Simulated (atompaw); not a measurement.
## silver (Ag): PAW (atompaw) pseudisation with PBE, scalar-relativistic reference atom.

| Property | Result |
| --- | --- |
| Element | Ag (Z = 47) |
| Generator | atompaw 4.2.0.5 |
| Type | PAW |
| Functional | PBE |
| Relativity | scalar-relativistic |
| Frozen core | [Ar] 3d10 4s2 |
| Valence charge | 17 |
| Reference configuration | 4p6 4d10 5s0.5 5p0 (charge +0.5) |
| Partial waves | 5s (bound): rc 1.90 bohr; 5s channel at 2.8 Ry: rc 1.90 bohr; 4p (bound): rc 1.85 bohr; 5p (bound, empty): rc 1.50 bohr; 4d (bound): rc 1.20 bohr; 4d channel at 2.75 Ry: rc 1.90 bohr |
| Local potential | vpsmatchnc scheme with l = 3 at 0.5 Ry, radius 1.75 bohr |
| Core correction | smooth core density matched at 1.75 bohr |
| Augmentation charge | besselshape compensation charge, radius 1.85 bohr; PAW radius 1.90 bohr; waves and projectors: custom rrkj gramschmidtortho |

**Question.** Does this generation succeed?

**Answer.** No. atompaw 4.2.0.5 stopped with "atompaw: The overlap operator has at least one negative eigenvalue!": the overlap operator built from these waves and projectors is not positive definite.

Timing: the atompaw run behind this lasted 3.8 s of wall time on one thread (processor not recorded).
